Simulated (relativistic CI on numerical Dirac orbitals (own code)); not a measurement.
# Sensitivity of the levels of Lv51+ to α and to the nuclear radius

These numbers are calculated, not measured: Dirac-Coulomb-Breit CI, KLI orbitals optimised for each configuration, derivatives by finite differences, unscaled Slater integrals, QED left out (own radial code, finite nucleus).

Configuration list (outside the closed core [Kr] 4d10 4f14): 5s2 5p3, 5s2 5p2 5d, 5s 5p4, 5s2 5p 5d2, 5p5, 5s2 5p2 5f, 5s 5p3 5d, 5s2 5p 5f2. Levels of other configurations are missing.

With x = (α/α₀)² − 1 an excitation energy changes as ω = ω₀ + qx; K = 2q/ω₀ is the relative enhancement. Terms are leading LS components, so labels can repeat. The field-shift factor is F = δν/δ⟨r²⟩ for the transition from the lowest level.

Lowest level 5s2 5p3 2P°_3/2.

```tsv
Level	ω₀ (cm⁻¹)	q (cm⁻¹)	F (GHz/fm²)
5s2 5p2 5d 2D_3/2	1491737	98110	500
5s2 5p2 5d 2D_5/2	1996890	563600	679
5s2 5p3 4S°_3/2	2720118	5.178e+06	-13800
5s2 5p3 2D°_5/2	2756734	5.154e+06	-13800
5s2 5p3 2P°_1/2	2812224	5.166e+06	-13800
5s 5p4 4P_5/2	3731941	5.338e+06	-52200
5s2 5p2 5f 2F°_5/2	3791357	578800	919
5s 5p4 2S_1/2	3855783	5.327e+06	-51500
5s 5p4 2P_3/2	3864025	5.293e+06	-50300
5s2 5p2 5f 2F°_7/2	3938673	686900	1080
5s2 5p2 5d 4F_5/2	4208826	5.275e+06	-13300
5s2 5p2 5d 4D_1/2	4215207	5.285e+06	-13400
5s2 5p2 5d 4F_3/2	4216446	5.281e+06	-13700
5s2 5p2 5d 2G_7/2	4251098	5.268e+06	-13200
5s2 5p2 5d 2D_5/2	4353432	5.213e+06	-13400
5s2 5p2 5d 2D_3/2	4361845	5.193e+06	-14600
5s2 5p2 5d 2P_1/2	4373100	5.205e+06	-13900
5s2 5p2 5d 4D_7/2	4644861	5.738e+06	-13100
5s2 5p2 5d 2G_9/2	4688386	5.713e+06	-13000
5s2 5p2 5d 2P_3/2	4708371	5.745e+06	-13400
5s2 5p2 5d 2F_5/2	4720966	5.737e+06	-13200
5s2 5p2 5d 4P_5/2	4803785	5.724e+06	-13600
5s2 5p2 5d 2F_7/2	4813700	5.724e+06	-13000
```

At this charge energies of transitions that change n are usually good to better than 1 %, and those within a shell (Δn = 0) to a few per cent.

(1) Which transition from the lowest level has the largest |K|?

## Answers

(1) 5s2 5p3 4S°_3/2 at 2720118 cm⁻¹, K = 3.81.
